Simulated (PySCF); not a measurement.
Isomers of C5H9F3N2. Theory: PBE0-D3(BJ)/def2-SVP geometry optimisation, gas phase (PySCF). Energies are electronic, without zero-point or thermal terms, for one conformer each. No frequencies were run at this level. Point groups hold within 0.08 Å.

**Question.** Rank from lowest to highest electronic energy at this level (kJ/mol).
A. `[CH3:1][CH2:2][CH2:3][NH:4]/[N:5]=[CH:6]/[C:7]([F:8])([F:9])[F:10]` with C1–C2–C3–N4 179°, C2–C3–N4–N5 -79°, C3–N4–N5–C6 167°
B. `[CH3:1][CH:2]([CH3:3])/[C:4](=[N:5]\[NH2:6])[C:7]([F:8])([F:9])[F:10]` with C1–C2–C4–N5 154°, C4–N5–N6–H -21° and -162°

**Answer.** B (0.0), A (25.0).

| SMILES | E (Eh) | E rel (kJ/mol) | dipole (D) | point group | A, B, C (MHz) |
| --- | --- | --- | --- | --- | --- |
| CC(C)/C(=N\N)C(F)(F)F | -603.88722 | 0.0 | 4.12 | C1 | 1565, 1221, 883.3 |
| CCCN/N=C/C(F)(F)F | -603.87771 | 25.0 | 4.46 | C1 | 3238, 473.0, 455.2 |

**Question.** How do the relative energies change in single points at PBE0/pcSseg-1 (no added dispersion term) on the same geometries?

**Answer.** 
```
               SMILES  PBE0-D3(BJ)/def2-SVP (kJ/mol)  PBE0/pcSseg-1 (kJ/mol)  shift
CC(C)/C(=N\N)C(F)(F)F                            0.0                     0.0    0.0
    CCCN/N=C/C(F)(F)F                           25.0                    18.2   -6.8
```

Each column counts from its own lowest isomer. The order is unchanged; the largest shift is 6.8 kJ/mol.

**Question.** As an exercise, what shares would exp(−E/RT) give at 1000 K from these electronic energies alone (no entropy, no degeneracies)?

**Answer.** RT = 8.314 kJ/mol: CC(C)/C(=N\N)C(F)(F)F 95.3 %, CCCN/N=C/C(F)(F)F 4.7 %.

Wall time of the runs with 19 atoms in the input: PBE0/pcSseg-1 NMR shielding (2 runs), 23 to 27 s each; PBE0-D3(BJ)/def2-SVP geometry optimisation (2 runs), 1.8 to 3.3 min each. They ran on one thread of AMD EPYC 9R45. Each time covers all that its run computed. The hosts were shared with other jobs.
